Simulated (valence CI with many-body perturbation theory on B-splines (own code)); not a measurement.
# Level structure of Bh²⁴⁺

Method: valence CI with perturbative core correlation (CI+MBPT): five valence electrons over a frozen Dirac-Fock core [Xe] 4f14 5d10, a basis of 7 s, 7 p, 7 d, 7 f, 4 g, 2 h functions for each j, with the one-electron correlation potential Σ1, the two-electron term Σ2, the three-electron term Σ3, Breit, model QED; selected CI, second order for the rest, scaled by the run's own slope (own B-spline code, finite nucleus).

No measured spectrum was set against this ion. As an estimate, terms of the open shell hold to a few per cent of their energy, and close levels can change places; configurations with another count of f electrons can be misplaced by thousands of cm⁻¹. Among the levels kept, up to 1000 cm⁻¹ of a level comes from second order outside the variational space, and about a tenth of that is noise between levels of different J, which matters for small intervals. The start configuration was taken from a lighter ion of the sequence.

Levels 136 to 180 of 207, with energies above the lowest level, (5f5/2^3 6s^2) J=9/2. "Leading %" is the weight of the configuration and term that name the level; weights of strongly mixed levels are sums over their largest components and can fall short. In the jj column 3d3/2^4 stands for four electrons in 3d with j = 3/2. Lifetimes count E1, E2, E3, M1 and M2 decay at the calculated energies, and are blank where another channel may lead or the interval is too uncertain; long ones can be off by a factor of two.

| No. | Configuration | Term | J | E (cm⁻¹) | Leading % | Leading jj | Lifetime | g |
| --- | --- | --- | --- | --- | --- | --- | --- | --- |
| 136 | 5f5 | 6F° | 3/2 | 202220 | 40 | 5f5/2^4 5f7/2 (92 %) | 3.06 μs | 0.869 |
| 137 | 5f4 6s | 4G | 11/2 | 202640 | 30 | 5f5/2^2 5f7/2^2 6s (89 %) | 2.64 μs | 1.039 |
| 138 | 5f4 6s | 4I | 9/2 | 203100 | 38 | 5f5/2^2 5f7/2^2 6s (78 %) | 583 ns | 0.982 |
| 139 | 5f4 6s | 4G | 5/2 | 203870 | 42 | 5f5/2^2 5f7/2^2 6s (80 %) | 924 ns | 0.853 |
| 140 | 5f4 6s | 4K | 15/2 | 204860 | 56 | 5f5/2^2 5f7/2^2 6s (90 %) | 1.02 μs | 1.093 |
| 141 | 5f4 6s | 2L | 17/2 | 205580 | 49 | 5f5/2^2 5f7/2^2 6s (87 %) | 1.07 μs | 1.120 |
| 142 | 5f4 6s | 4P | 1/2 | 206470 | 36 | 5f5/2^2 5f7/2^2 6s (80 %) | 2.08 μs | 2.184 |
| 143 | 5f4 6s | 4F | 3/2 | 206480 | 32 | 5f5/2^2 5f7/2^2 6s (86 %) | 1.02 μs | 0.973 |
| 144 | 5f4 6s | 2H | 9/2 | 206800 | 36 | 5f5/2^2 5f7/2^2 6s (78 %) | 2.16 μs | 1.043 |
| 145 | 5f5 | 6F° | 1/2 | 206870 | 52 | 5f5/2^4 5f7/2 (82 %) | 2.42 μs | -0.245 |
| 146 | 5f4 6s | 4I | 13/2 | 206940 | 30 | 5f5/2 5f7/2^3 6s (81 %) | 4.85 μs | 1.024 |
| 147 | 5f3 6s2 | 2F° | 5/2 | 207010 | 87 | 5f5/2 5f7/2^2 6s^2 (59 %) | 66.7 μs | 0.899 |
| 148 | 5f4 6s | 2G | 7/2 | 207670 | 36 | 5f5/2^2 5f7/2^2 6s (77 %) | 608 ns | 1.006 |
| 149 | 5f4 6s | 4D | 5/2 | 210190 | 32 | 5f5/2^2 5f7/2^2 6s (84 %) | 1.54 μs | 1.081 |
| 150 | 5f5 | 6H° | 9/2 | 210530 | 46 | 5f5/2^4 5f7/2 (70 %) | 3.50 μs | 1.028 |
| 151 | 5f3 6s2 | 2F° | 7/2 | 211970 | 68 | 5f7/2^3 6s^2 (80 %) | 86.0 μs | 1.111 |
| 152 | 5f4 6s | 4H | 13/2 | 213220 | 28 | 5f5/2 5f7/2^3 6s (56 %) | 2.42 μs | 1.105 |
| 153 | 5f4 6s | 4F | 7/2 | 213550 | 30 | 5f5/2^2 5f7/2^2 6s (60 %) | 1.25 μs | 1.203 |
| 154 | 5f4 6s | 2L | 15/2 | 214060 | 34 | 5f5/2^2 5f7/2^2 6s (57 %) | 1.92 μs | 1.037 |
| 155 | 5f4 6s | 4P | 5/2 | 214430 | 25 | 5f5/2^2 5f7/2^2 6s (53 %) | 1.10 μs | 1.234 |
| 156 | 5f5 | 2L° | 15/2 | 214540 | 25 | 5f5/2^4 5f7/2 (95 %) | 6.12 μs | 1.000 |
| 157 | 5f4 6s | 4G | 11/2 | 214880 | 38 | 5f5/2^2 5f7/2^2 6s (69 %) | 806 ns | 1.151 |
| 158 | 5f4 6s | 4G | 9/2 | 216240 | 37 | 5f5/2^2 5f7/2^2 6s (51 %) | 1.21 μs | 1.147 |
| 159 | 5f4 6s | 4L | 19/2 | 216400 | 58 | 5f5/2 5f7/2^3 6s (91 %) | 131 μs | 1.106 |
| 160 | 5f4 6s | 2I | 13/2 | 216410 | 29 | 5f5/2^2 5f7/2^2 6s (86 %) | 1.10 μs | 1.061 |
| 161 | 5f4 6s | 2L | 15/2 | 216440 | 44 | 5f5/2 5f7/2^3 6s (56 %) | 3.61 μs | 1.031 |
| 162 | 5f4 6s | 4H | 9/2 | 216810 | 28 | 5f5/2^2 5f7/2^2 6s (54 %) | 1.10 μs | 1.097 |
| 163 | 5f5 | 6H° | 11/2 | 217000 | 25 | 5f5/2^4 5f7/2 (79 %) | 2.33 μs | 1.037 |
| 164 | 5f4 6s | 4D | 3/2 | 218760 | 37 | 5f5/2^2 5f7/2^2 6s (52 %) | 777 ns | 1.283 |
| 165 | 5f4 6s | 4F | 7/2 | 219060 | 33 | 5f5/2 5f7/2^3 6s (60 %) | 1.12 μs | 1.186 |
| 166 | 5f4 6s | 4G | 11/2 | 219130 | 23 | 5f5/2 5f7/2^3 6s (62 %) | 2.18 μs | 1.118 |
| 167 | 5f5 | 6F° | 7/2 | 219140 | 33 | 5f5/2^4 5f7/2 (62 %) | 3.14 μs | 1.165 |
| 168 | 5f4 6s | 2P | 1/2 | 219600 | 47 | 5f5/2 5f7/2^3 6s (83 %) | 961 ns | 0.450 |
| 169 | 5f5 | 4I° | 13/2 | 220210 | 23 | 5f5/2^4 5f7/2 (82 %) | 3.68 μs | 1.025 |
| 170 | 5f4 6s | 4D | 5/2 | 220370 | 19 | 5f5/2^2 5f7/2^2 6s (52 %) | 1.46 μs | 1.192 |
| 171 | 5f4 6s | 2G | 7/2 | 220760 | 38 | 5f5/2^2 5f7/2^2 6s (52 %) | 579 ns | 0.986 |
| 172 | 5f4 6s | 2H | 9/2 | 222840 | 33 | 5f5/2^2 5f7/2^2 6s (64 %) | 379 ns | 1.050 |
| 173 | 5f4 6s | 2I | 13/2 | 223400 | 32 | 5f5/2 5f7/2^3 6s (48 %) | 2.43 μs | 1.093 |
| 174 | 5f4 6s | 2I | 11/2 | 223460 | 40 | 5f5/2^2 5f7/2^2 6s (69 %) | 1.42 μs | 1.025 |
| 175 | 5f4 6s | 4D | 3/2 | 224270 | 37 | 5f5/2 5f7/2^3 6s (58 %) | 808 ns | 1.247 |
| 176 | 5f4 6s | 2D | 5/2 | 224690 | 29 | 5f5/2^2 5f7/2^2 6s (61 %) | 514 ns | 1.174 |
| 177 | 5f4 6s | 4F | 3/2 | 226580 | 30 | 5f5/2 5f7/2^3 6s (87 %) | 821 ns | 1.067 |
| 178 | 5f4 6s | 2G | 7/2 | 226630 | 23 | 5f5/2 5f7/2^3 6s (62 %) | 312 ns | 0.998 |
| 179 | 5f4 6s | 4G | 9/2 | 226820 | 21 | 5f5/2 5f7/2^3 6s (62 %) | 920 ns | 1.141 |
| 180 | 5f5 | 6F° | 9/2 | 228100 | 21 | 5f5/2^4 5f7/2 (66 %) | 1.63 μs | 1.169 |

Where two levels of one J and parity lie close, their mixing, g and order are uncertain.

The calculation behind this took 31 min of wall time on one thread of Intel Xeon at 2.3 GHz. The host was shared with other jobs, which can slow a run.
